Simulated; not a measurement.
One change: `[CH3][Ga]([F])[F]` becomes `C[CH2][Ga]([F])[F]`.

PBE0-D4/def2-TZVP geometries, multiplicity 1. Each molecule was computed in one conformer, which needn't be the lowest.

Scalar relativity is left out up to krypton.

```json
{"property": "size of the dipole moment (B3LYP/def2-TZVPP) / D", "`[CH3][Ga]([F])[F]`": "3.55"}
{"property": "HOMO–LUMO gap (PBE0/def2-TZVPP) / eV", "`[CH3][Ga]([F])[F]`": "8.85"}
{"property": "size of the dipole moment (PBE/def2-TZVPP) / D", "`[CH3][Ga]([F])[F]`": "3.41"}
{"property": "HOMO energy (PBE0/def2-TZVPP) / eV", "`[CH3][Ga]([F])[F]`": "-9.61"}
{"property": "LUMO energy (B3LYP/def2-TZVPP) / eV", "`[CH3][Ga]([F])[F]`": "-1.15"}
{"property": "size of the dipole moment (ωB97M-V/def2-TZVPP) / D", "`[CH3][Ga]([F])[F]`": "3.48"}
```

(1) Give the same properties after the change, and the shifts. (Best estimate.)

Answers

(1) Computed: 
```csv
property,`C[CH2][Ga]([F])[F]`,shift
size of the dipole moment (B3LYP/def2-TZVPP) / D,3.79,0.24
HOMO–LUMO gap (PBE0/def2-TZVPP) / eV,8.18,-0.67
size of the dipole moment (PBE/def2-TZVPP) / D,3.66,0.25
HOMO energy (PBE0/def2-TZVPP) / eV,-8.90,0.71
LUMO energy (B3LYP/def2-TZVPP) / eV,-1.11,0.04
size of the dipole moment (ωB97M-V/def2-TZVPP) / D,3.70,0.22
```

Dipoles are sizes alone; their direction can turn.

B3LYP here is the variant with VWN-RPA as its local correlation; programs differ in this.

Positive LUMOs are unbound, so they and the gaps depend on the basis.

Wall times of runs on species here (7 to 10 atoms): PBE0-D4/def2-TZVPP single point (2 runs), 3.1 to 3.3 s each; B97M-V/def2-TZVPP single point (2 runs), 8.5 to 11 s each; PBE0-D4/def2-TZVP relaxation (2 runs), 21 to 52 s each; PBE0-D4/def2-TZVP vibrational analysis (2 runs), 89 s to 2.6 min each. They ran on 4 threads of Arm Neoverse V1 (where recorded). Some hosts were shared, so the times are rough. The program was a development build.
